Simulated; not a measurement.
Spin polarisation of the 6d1 shell in neutral actinium. Start: [Rn] 6d(up 0.5, down 0.5) 7s2; electrons of 6d are moved from spin down to spin up, other shells keep equal spins. Method: scalar-relativistic Kohn-Sham, SCAN, spin-polarised, spherical densities, finite nucleus; meta-GGA in the generalised Kohn-Sham scheme; Fermi nuclear charge, rms radius of each element as measured or else 0.836 A^(1/3) + 0.57 fm; computed with a radial shooting solver on a logarithmic mesh with Libxc functionals.

moment (Bohr magnetons)  E - E(0) (eV)  e(6d up) (eV)  e(6d down) (eV)  7s down minus up (eV)  6p down minus up (eV)  6s down minus up (eV)
0                                0.000         -2.195           -2.195                  0.000                 0.000                 0.000
0.25                            -0.022         -2.318           -2.010                  0.078                 -0.010                 -0.079
0.5                             -0.073         -2.395           -1.869                  0.250                 -0.002                 -0.130
0.75                            -0.149         -2.464           -1.754                  0.446                  0.013                 -0.168

At moment 0.75 the spin-polarisation energy is -0.149 eV and the 6d exchange splitting 0.710 eV, that is 0.947 eV per Bohr magneton; E = -I m^2/4 would give I = 1.062 eV.

Time and hardware: 5 timed runs behind this needed 0.45 to 0.76 s of wall time each (median 0.63 s), on one thread (processor not recorded).
